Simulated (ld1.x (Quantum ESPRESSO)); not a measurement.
# Pseudopotential generation for ytterbium (Yb): ultrasoft, LDA (PZ), scalar-relativistic.

- Element: ytterbium
- Generator: ld1.x (Quantum ESPRESSO) 7.5
- Type: ultrasoft
- Functional: LDA (PZ)
- Relativity: scalar-relativistic
- Frozen core: [Kr] 4d10
- Valence charge: 24
- Reference configuration: 4f14 5s2 5p6 5d0 6s2 6p0
- Partial waves: 5s (bound): rcut 1.55, rcutus 1.90 bohr; 6s (bound): rcut 1.55, rcutus 1.90 bohr; 5p (bound): rcut 1.95, rcutus 2.15 bohr; 6p (bound, empty): rcut 1.95, rcutus 2.15 bohr; 5d (bound, empty): rcut 1.85, rcutus 2.55 bohr; 5d channel at 2 Ry: rcut 1.85, rcutus 2.55 bohr; 4f (bound): rcut 0.75, rcutus 0.80 bohr; 4f channel at 4 Ry: rcut 0.75, rcutus 0.80 bohr
- Local potential: all-electron potential smoothed inside 2.00 bohr (lloc = -1)
- Core correction: Bessel-smoothed model core inside 0.65 bohr
- Augmentation charge: PSQ, radius 0.70 bohr

All-electron outer shells of the reference configuration (LDA (PZ), scalar-relativistic, ld1.x):

```json
{"shell": "4p", "level (eV)": "-337.60", "outermost node (bohr)": "0.26", "outermost maximum (bohr)": "0.48"}
{"shell": "4d", "level (eV)": "-177.78", "outermost node (bohr)": "0.24", "outermost maximum (bohr)": "0.49"}
{"shell": "5s", "level (eV)": "-55.09", "outermost node (bohr)": "0.58", "outermost maximum (bohr)": "1.07"}
{"shell": "5p", "level (eV)": "-27.58", "outermost node (bohr)": "0.62", "outermost maximum (bohr)": "1.24"}
{"shell": "6s", "level (eV)": "-4.08", "outermost node (bohr)": "1.46", "outermost maximum (bohr)": "3.20"}
{"shell": "4f", "level (eV)": "-3.24", "outermost node (bohr)": "–", "outermost maximum (bohr)": "0.49"}
{"shell": "6p", "level (eV)": "-1.16", "outermost node (bohr)": "1.81", "outermost maximum (bohr)": "4.66"}
{"shell": "5d", "level (eV)": "-0.83", "outermost node (bohr)": "0.70", "outermost maximum (bohr)": "2.12"}
```

Calculated quality:

```
Configuration tests                       : test run stopped at test 3 of 9 (negative rho)
Lowest eigenvalue of the overlap operator : -10.36 (d channel); it is negative, so in a basis up to 400 Ry S is not positive definite and the file is unfit for use
Density cutoff estimated by the generator : 1318 Ry
```

The ghost test of this file was not conclusive. Its overlap operator is not positive definite in a basis up to 400 Ry (lowest eigenvalue p -1.10, d -10.36), so the file is unfit for use: the generalised eigenproblem breaks down once the basis is large enough, and its test numbers describe a broken file.

Generation and tests took about 4.1 s on one core of a shared server CPU.
